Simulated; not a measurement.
Consider the redistribution: `[OH][Zn][SiH3]` + `C=C=C[SeH]` → `[OH][Zn][SeH]` + `C=C=C[SiH3]`.

Calculated with an electronic-structure code (gas phase, PBE0-D4/def2-TZVP geometries, no zero-point term in ΔE). CBS: MP2 limit from def2 TZ/QZ plus the TZ coupled-cluster correction, frozen cores. Functionals use def2-TZVPP. For Se outer-core shells are correlated without core-valence functions, which leaves a few kJ/mol of doubt a bond. Scalar relativity is left out up to krypton. One conformer a species, not always the lowest.

`[OH][Zn][SiH3]`:

```xyz
7

O     1.904    1.527   -1.319
Zn    0.685    0.537   -0.473
Si   -0.810   -0.883    0.634
H     1.686    2.439   -1.513
H    -0.111   -1.717    1.651
H    -1.491   -1.803   -0.318
H    -1.863   -0.100    1.338
```

`C=C=C[SeH]`:

Cartesian coordinates in Å:
```
C -0.773 -0.082 -1.613
C -0.378 -0.075 -0.374
C 0.019 -0.053 0.861
Se 1.542 0.963 1.407
H -0.461 -0.865 -2.296
H -1.426 0.694 -2.001
H -0.545 -0.540 1.648
H 2.020 -0.042 2.368
```

`[OH][Zn][SeH]`:

Cartesian coordinates in Å:
```
O -0.992 0.178 -1.636
Zn 0.014 -0.233 -0.232
Se 1.416 -0.770 1.473
H -1.938 0.184 -1.482
H 1.499 0.641 1.878
```

`C=C=C[SiH3]`:

```xyz
10

C     1.336   -0.912    1.485
C     0.426   -0.778    0.566
C    -0.477   -0.604   -0.355
Si   -0.850    1.085   -1.040
H     1.081   -0.850    2.537
H     2.372   -1.097    1.224
H    -1.020   -1.473   -0.725
H    -2.276    1.438   -0.800
H    -0.621    1.107   -2.510
H     0.029    2.082   -0.382
```

Is it downhill or uphill in electronic energy at CCSD(T)/CBS, and by how much? (Estimate.)

The program gave: Downhill: ΔE = -136.0 kJ/mol.

What do these levels give: ωB97X-V, B2PLYP, PBE-QIDH, PBE, r2SCANh, BHLYP, RPA@PBE/def2-TZVPP, CCSD/def2-TZVPP, CCSD(T)/def2-TZVPP, HF/def2-QZVPP, MP2/def2-QZVPP, CCSD/CBS(def2)? (An estimate is asked.)

Computed: ωB97X-V -129.0, B2PLYP -128.6, PBE-QIDH -133.7, PBE -110.7, r2SCANh -129.4, BHLYP -137.9, RPA@PBE/def2-TZVPP -120.6, CCSD/def2-TZVPP -131.0, CCSD(T)/def2-TZVPP -127.2, HF/def2-QZVPP -158.8, MP2/def2-QZVPP -138.2, CCSD/CBS(def2) -139.8 kJ/mol.

What do rigid-rotor, harmonic-oscillator terms from PBE0-D4/def2-TZVP frequencies (298.15 K, 1 bar) make of the CCSD(T)/CBS value? (An estimate is asked.)

The program gave: ΔZPE = +2.0 kJ/mol, ΔH = -134.9 kJ/mol, ΔS = -20 J/(mol·K), ΔG = -129.0 kJ/mol. Modes under 50 cm⁻¹ make the entropy rough.

Largest T1 diagnostic among the species: 0.016.

At CCSD(T), def2-SVP lies +8.0 kJ/mol from the extrapolated value and def2-TZVPP +8.8 kJ/mol. From r2SCAN to r2SCAN0 (25 % exact exchange), in def2-TZVPP and without D4, ΔE moves by −7.5 kJ/mol.

Wall-clock times of runs on species here (5 to 10 atoms): PBE0-D4/def2-TZVPP single point (4 runs), 3.3 to 4.7 s each; CCSD(T)/def2-SVP single point (2 runs), 3.5 to 6.5 s each; wB97X-V/def2-TZVPP single point (4 runs), 10 to 11 s each; PBE0-D4/def2-TZVP relaxation (4 runs), 33 to 80 s each; CCSD(T)/def2-TZVPP single point (2 runs), 93 s to 1.9 min each; PBE0-D4/def2-TZVP vibrational analysis (4 runs), 88 s to 2.7 min each. They ran on 2 threads of AMD EPYC 7R43 or Arm Neoverse V1. The hosts were shared, and the program was a development build.
